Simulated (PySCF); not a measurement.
## Removing the step error of a finite difference

System: IK, singlet, at a GFN2-xTB geometry (such geometries of metal compounds can be far from the true shape) (core potentials on I). Level: B3LYP/def2-SVPD, polarisability (PySCF). Sums are taken with unrounded values, so a last digit can differ.

Second differences of the energy in a field along z gave a polarisability along z of 88.198 bohr³ at step 0.005 and 125.005 bohr³ at step 0.02 (atomic units).

Problem. Extrapolate to zero step.

Solution. The leading error of a symmetric difference goes as h², so A(h) = A0 + c h² as long as higher-order terms are small. Then c = (125.005 - (88.198))/(0.02² - 0.005²) = 98200 (atomic units) and A0 = 88.198 - c × 0.005² = 85.744 bohr³. The analytic value from the same program and level is 86.760 bohr³: the smaller step missed it by 1.438, the extrapolation by -1.015. The error grows faster than h² between these two steps: at 0.02 higher-order terms are no longer small, so the extrapolation overshoots and removes only part of the error. Smaller steps would be needed for a reliable limit.
